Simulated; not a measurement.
At5+, 80 electrons, occupied as [Hg].

Calculated with a radial shooting solver on a logarithmic mesh with Libxc functionals: Dirac Kohn-Sham, PBE, spin-unpolarised, spherical densities, point nucleus.

Energy parts (eV):
part                       energy
total                  -623750.43
kinetic                 736787.06
electron-nucleus      -1583084.55
Hartree                 233813.12
exchange-correlation    -11266.07

Orbitals (lengths in bohr, moments of r in powers of bohr; r(90%) holds 90 % of the orbital's charge):
orbital  occ.  eigenvalue (eV)  r(90%)
1s1/2       2        -95814.58  0.0281
2s1/2       2        -17398.53   0.100
2p1/2       2        -16730.18  0.0872
2p3/2       4        -14129.35  0.0995
3s1/2       2        -4286.160   0.244
3p1/2       2        -3984.247   0.235
3p3/2       4        -3397.906   0.259
3d3/2       4        -2908.028   0.233
3d5/2       6        -2784.781   0.239
4s1/2       2        -1051.687   0.520
4p1/2       2        -919.3404   0.527
4p3/2       4        -772.8962   0.576
4d3/2       4        -558.8619   0.595
4d5/2       6        -531.5601   0.610
4f5/2       6        -252.6773   0.653
4f7/2       8        -246.1786   0.661
5s1/2       2        -240.7365    1.12
5p1/2       2        -193.4575    1.19
5p3/2       4        -163.5249    1.32
5d3/2       4         -96.0352    1.60
5d5/2       6         -92.0015    1.65
6s1/2       2         -68.8664    2.51
6p1/2       0         -56.0109    2.81
6p3/2       0         -50.8796    3.04
7s1/2       0         -31.7824    4.73

The highest occupied level is 6s1/2 at -68.866 eV. For comparison, the ionisation energy in NIST's Atomic Spectra Database is 72 eV (theoretical). In exact Kohn-Sham theory the highest level is minus the ionisation energy, but local and semilocal functionals leave it too shallow, through self-interaction and a potential that decays too fast; potentials with the right tail come closer.

Timing: the calculation behind this took 0.25 s (wall time) on one thread (processor not recorded).
